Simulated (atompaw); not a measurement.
# Logarithmic derivatives: Nb (Z = 41), PAW (atompaw)

* Element: Nb
* Generator: atompaw 4.2.0.5
* Type: PAW
* Functional: PBE
* Relativity: scalar-relativistic
* Frozen core: [Kr]
* Valence charge: 5
* Reference configuration: 4d4 5s1 5p0
* Partial waves: 5s (bound): rc 3.00 bohr; 5s channel at 0.2 Ry: rc 3.00 bohr; 5p (bound, empty): rc 3.00 bohr; 5p channel at 3.15 Ry: rc 3.00 bohr; 4d (bound): rc 2.80 bohr; 4d channel at 0.45 Ry: rc 3.00 bohr
* Local potential: bessel scheme, radius 2.95 bohr
* Core correction: smooth core density matched at 1.80 bohr
* Augmentation charge: sinc compensation charge, radius 2.60 bohr; PAW radius 3.00 bohr; waves and projectors: custom polynom2 7 10 vanderbiltortho

The phase is arctan(r·u′/u) with u = r·R(r), unwrapped; energies in Ry, scanned from -2 to 5 Ry. A pole is an energy at which the radial function vanishes at the test radius. The pseudo phase is shifted by a multiple of π to meet the all-electron one at the reference energy, and phase errors are pseudo minus all-electron; the curves can meet again beyond the range given. Levels narrower than the energy grid can be missing from the lists of poles.

```
channel  radius (bohr)  reference energy (Ry)  poles, all-electron  poles, pseudo  unbroken range about the reference energy with phases within 0.05 rad  phase error 1 Ry above the reference energy (rad)
      s           3.02                  -0.29                 1.54     1.52, 3.53                                                              below 2.5                                             -0.000
      p           3.02                  -0.08                 2.53           2.52                                                              below 4.4                                             -0.013
      d           3.02                  -0.22           0.12, 4.41     0.12, 4.25                                                              below 1.5                                             +0.001
```

Phases in the p channel:

| E (Ry) | all-electron | pseudo |
| --- | --- | --- |
| -2.00 | 1.355 | 1.328 |
| -1.52 | 1.303 | 1.290 |
| -1.04 | 1.237 | 1.230 |
| -0.56 | 1.121 | 1.119 |
| -0.08 | 0.844 | 0.844 |
| 0.40 | -0.072 | -0.085 |
| 0.88 | -1.050 | -1.063 |
| 1.36 | -1.350 | -1.357 |
| 1.84 | -1.474 | -1.478 |
| 2.32 | -1.546 | -1.548 |
| 2.80 | -1.599 | -1.599 |
| 3.28 | -1.646 | -1.646 |
| 3.76 | -1.696 | -1.699 |
| 4.24 | -1.761 | -1.784 |
| 4.72 | -1.872 | -2.042 |

Time and hardware: the atompaw run behind this needed 9.5 s of wall time on one thread (processor not recorded).
